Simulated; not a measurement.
Tc III, configuration [Kr] 4d5.

Calculated with a radial shooting solver on a logarithmic mesh with Libxc functionals: Dirac Kohn-Sham, LDA (Slater exchange, Perdew-Wang correlation), spin-unpolarised, spherical densities, finite nucleus; open shells fill j = l - 1/2 first; Fermi nuclear charge, rms radius 4.4112 fm.

Energy parts (eV):
total: -116492.663
kinetic: 120970.036
electron-nucleus: -280959.299
Hartree: 46861.807
exchange-correlation: -3365.207

Orbitals (lengths in bohr, moments of r in powers of bohr; <r^-3> diverges for s and p1/2):
| orbital | occ. | eigenvalue (eV) | <r> | <r^-3> | small-component weight |
|---|---|---|---|---|---|
| 1s1/2 | 2 | -20845.51 | 0.03432 | - | 2.46e-02 |
| 2s1/2 | 2 | -2987.972 | 0.1494 | - | 5.06e-03 |
| 2p1/2 | 2 | -2758.485 | 0.1272 | - | 5.08e-03 |
| 2p3/2 | 4 | -2640.425 | 0.1318 | 2591 | 4.90e-03 |
| 3s1/2 | 2 | -533.2573 | 0.4160 | - | 1.36e-03 |
| 3p1/2 | 2 | -444.9782 | 0.4096 | - | 1.31e-03 |
| 3p3/2 | 4 | -425.2203 | 0.4202 | 439.5 | 1.27e-03 |
| 3d3/2 | 4 | -268.3927 | 0.3973 | 64.97 | 1.15e-03 |
| 3d5/2 | 6 | -264.5910 | 0.4008 | 61.78 | 1.14e-03 |
| 4s1/2 | 2 | -89.5600 | 1.057 | - | 3.23e-04 |
| 4p1/2 | 2 | -63.6528 | 1.150 | - | 2.74e-04 |
| 4p3/2 | 4 | -60.6586 | 1.181 | 66.64 | 2.62e-04 |
| 4d3/2 | 4 | -22.8419 | 1.614 | 5.447 | 1.46e-04 |
| 4d5/2 | 1 | -22.5322 | 1.630 | 5.138 | 1.44e-04 |

The highest occupied level is 4d5/2 at -22.532 eV. For comparison, the ionisation energy in NIST's Atomic Spectra Database is 29.550 eV (semi-empirical). In exact Kohn-Sham theory the highest level is minus the ionisation energy, but local and semilocal functionals leave it too shallow, through self-interaction and a potential that decays too fast; potentials with the right tail come closer. The electron density at the nucleus is 9.97e+04 e/bohr^3. Summed over all electrons, <r^2> = 31.27 bohr^2, which gives a Langevin (diamagnetic) susceptibility term of -24.8 x 10^-6 cm^3/mol. The density falls to 0.001 e/bohr^3 at r = 3.55 bohr.

Run on one thread of a shared host, so times are rough (Intel(R) Xeon(R) Platinum 8488C): 0.11 s of CPU time, 0.12 s wall, 14 iterations on 2198 mesh points.

Beside tabulated values, note that spin-unpolarised runs miss the spin-polarisation part of the exchange energy of open shells.
